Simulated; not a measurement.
One change: `C[Si](N)(N)N` becomes `C[Si](N)(N)[SiH3]`.

PBE0-D4/def2-TZVP geometries, multiplicity 1. Each molecule was computed in one conformer, which needn't be the lowest.

| property | `C[Si](N)(N)N` |
| --- | --- |
| HOMO–LUMO gap (ωB97M-V/def2-TZVPP) / eV | 11.30 |
| HOMO–LUMO gap (B3LYP/def2-TZVPP) / eV | 6.96 |
| LUMO energy (PBE/def2-TZVPP) / eV | 0.06 |
| size of the dipole moment (ωB97M-V/def2-TZVPP) / D | 0.81 |
| size of the dipole moment (B3LYP/def2-TZVPP) / D | 0.79 |
| HOMO–LUMO gap (PBE0/def2-TZVPP) / eV | 7.56 |

Question: What does the change do to each property? (Estimate.)

Answer: The calculation gave: 
| property | `C[Si](N)(N)[SiH3]` | shift |
| --- | --- | --- |
| HOMO–LUMO gap (ωB97M-V/def2-TZVPP) / eV | 10.98 | -0.32 |
| HOMO–LUMO gap (B3LYP/def2-TZVPP) / eV | 6.88 | -0.08 |
| LUMO energy (PBE/def2-TZVPP) / eV | -0.28 | -0.34 |
| size of the dipole moment (ωB97M-V/def2-TZVPP) / D | 1.37 | 0.56 |
| size of the dipole moment (B3LYP/def2-TZVPP) / D | 1.36 | 0.57 |
| HOMO–LUMO gap (PBE0/def2-TZVPP) / eV | 7.29 | -0.27 |

Dipoles are sizes alone; their direction can turn.

B3LYP here is the variant with VWN-RPA as its local correlation; programs differ in this.

Positive LUMOs are unbound, so they and the gaps depend on the basis.

Wall times of runs on species here (14 to 15 atoms): PBE0-D4/def2-TZVPP single point (2 runs), 1.8 to 2.9 s each on 2 to 4 threads, plus one NVIDIA H100 GPU for one of the runs; PBE0-D4/def2-TZVP vibrational analysis, 2.9 min on 4 threads. They ran on AMD EPYC 7R13 or Intel Xeon at 2.8 GHz. The hosts and some GPUs were shared, so the times are rough. The program was a development build.
